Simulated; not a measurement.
**Ligand exchange: GeH2(CH3)2 + B(SH)3 → GeH2(CH3)(SH) + B(CH3)(SH)2**

Species: GeH2(CH3)2, singlet; B(SH)3, singlet; GeH2(CH3)(SH), singlet; B(CH3)(SH)2, singlet. The partners trade CH3 for SH: Ge–CH3 and B–SH bonds give way to Ge–SH and B–CH3.

Shapes, held fixed at every level: PBE0-D4/def2-TZVP. Flexible molecules stand in one conformer, not always the lowest. Programs: an electronic-structure code. Electronic energies: no zero-point or thermal term.

```tsv
level	kind	ΔE (kJ/mol)	less CCSD(T)/def2-TZVPP	core time (sum over the molecules)
HF/def2-TZVPP	Hartree–Fock	-23.7	-15.0	–
r2SCAN-D4/def2-TZVPP	meta-GGA	-12.3	-3.6	49 s
B3LYP-D4/def2-TZVPP	global hybrid	-13.4	-4.7	63 s
PBE0-D4/def2-TZVPP	global hybrid	-12.6	-3.9	32 s
wB97M-V/def2-TZVPP	range-separated hybrid	-13.6	-4.9	2.1 min
MP2/def2-TZVPP	perturbation theory	-5.6	+3.1	–
CCSD(T)/def2-TZVPP	coupled cluster or CI	-8.7	0.0	2.7 min
```

The highest level, CCSD(T)/def2-TZVPP, gives ΔE = -8.7 kJ/mol; the levels span -23.7 to -5.6. The column of differences is taken from that level and isn't an error. No measured value is set beside it here. Relativity is left out for Ge. Outer-core shells of Ge are correlated in most correlated rows, in sets that cover them unevenly. Core time is wall time times threads, on shared x86 and Arm servers, and rough.

Timing: 23 timed runs behind this (inputs of 7 to 11 atoms) took 2.8 s to 4.2 min of wall time each (median 8 s), on 2 threads of AMD EPYC 7R13 (where recorded), plus one NVIDIA H100 GPU for 3 of the runs. Some hosts and some GPUs were shared, and the program was a development build.
